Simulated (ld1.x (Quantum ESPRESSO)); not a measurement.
## Ge (Z = 32) TM: all-electron and pseudo phase curves

* Element: Ge (Z = 32)
* Generator: ld1.x (Quantum ESPRESSO) 7.5
* Type: norm-conserving Troullier–Martins (Kleinman–Bylander form)
* Functional: LDA (PZ)
* Relativity: fully relativistic
* Frozen core: [Ar]
* Valence charge: 14
* Reference configuration: 3d10 4s2 4p2
* Partial waves: 4s (bound): rc 1.35 bohr; 3d (bound): rc 0.70 bohr; 4p (bound): rc 1.95 bohr
* Local potential: the p channel
* Core correction: a·sin(br)/r model core inside 0.45 bohr

Open shells are filled in proportion to 2j + 1 (rel_dist='average').

The phase is arctan(r·u′/u) with u = r·R(r), unwrapped; energies in Ry, scanned from -4 to 5 Ry. A pole is an energy at which the radial function vanishes at the test radius. The pseudo phase is shifted by a multiple of π to meet the all-electron one at the reference energy, and phase errors are pseudo minus all-electron; the curves can meet again beyond the range given. Levels narrower than the energy grid can be missing from the lists of poles.

```json
{"channel": "s", "radius (bohr)": "2.15", "reference energy (Ry)": "-0.88", "poles, all-electron": "1.28", "poles, pseudo": "1.41", "unbroken range about the reference energy with phases within 0.05 rad": "below 3.5", "phase error 1 Ry above the reference energy (rad)": "+0.005"}
{"channel": "p1/2", "radius (bohr)": "2.15", "reference energy (Ry)": "-0.31", "poles, all-electron": "2.62", "poles, pseudo": "2.57", "unbroken range about the reference energy with phases within 0.05 rad": "not even at the reference energy", "phase error 1 Ry above the reference energy (rad)": "+0.018"}
{"channel": "p3/2", "radius (bohr)": "2.15", "reference energy (Ry)": "-0.29", "poles, all-electron": "2.73", "poles, pseudo": "2.57", "unbroken range about the reference energy with phases within 0.05 rad": "below 4.7", "phase error 1 Ry above the reference energy (rad)": "-0.016"}
{"channel": "d3/2", "radius (bohr)": "2.15", "reference energy (Ry)": "-2.20", "poles, all-electron": "-2.13", "poles, pseudo": "-2.13", "unbroken range about the reference energy with phases within 0.05 rad": "below -0.1", "phase error 1 Ry above the reference energy (rad)": "+0.015"}
{"channel": "d5/2", "radius (bohr)": "2.15", "reference energy (Ry)": "-2.15", "poles, all-electron": "-2.08", "poles, pseudo": "-2.08", "unbroken range about the reference energy with phases within 0.05 rad": "below 0.0", "phase error 1 Ry above the reference energy (rad)": "+0.015"}
```

Phases in the p3/2 channel:

```json
{"E (Ry)": "-4.00", "all-electron": "1.306", "pseudo": "1.304"}
{"E (Ry)": "-3.52", "all-electron": "1.283", "pseudo": "1.281"}
{"E (Ry)": "-3.04", "all-electron": "1.253", "pseudo": "1.250"}
{"E (Ry)": "-2.56", "all-electron": "1.212", "pseudo": "1.210"}
{"E (Ry)": "-2.08", "all-electron": "1.154", "pseudo": "1.151"}
{"E (Ry)": "-1.60", "all-electron": "1.063", "pseudo": "1.059"}
{"E (Ry)": "-1.12", "all-electron": "0.903", "pseudo": "0.895"}
{"E (Ry)": "-0.64", "all-electron": "0.567", "pseudo": "0.552"}
{"E (Ry)": "-0.16", "all-electron": "-0.137", "pseudo": "-0.166"}
{"E (Ry)": "0.32", "all-electron": "-0.851", "pseudo": "-0.873"}
{"E (Ry)": "0.80", "all-electron": "-1.195", "pseudo": "-1.210"}
{"E (Ry)": "1.28", "all-electron": "-1.361", "pseudo": "-1.374"}
{"E (Ry)": "1.76", "all-electron": "-1.458", "pseudo": "-1.470"}
{"E (Ry)": "2.24", "all-electron": "-1.522", "pseudo": "-1.535"}
{"E (Ry)": "2.72", "all-electron": "-1.570", "pseudo": "-1.586"}
{"E (Ry)": "3.20", "all-electron": "-1.609", "pseudo": "-1.629"}
{"E (Ry)": "3.68", "all-electron": "-1.645", "pseudo": "-1.670"}
{"E (Ry)": "4.16", "all-electron": "-1.680", "pseudo": "-1.714"}
{"E (Ry)": "4.64", "all-electron": "-1.716", "pseudo": "-1.765"}
```

Run time: the run behind this needed 2.5 s of wall time on one thread (processor not recorded).
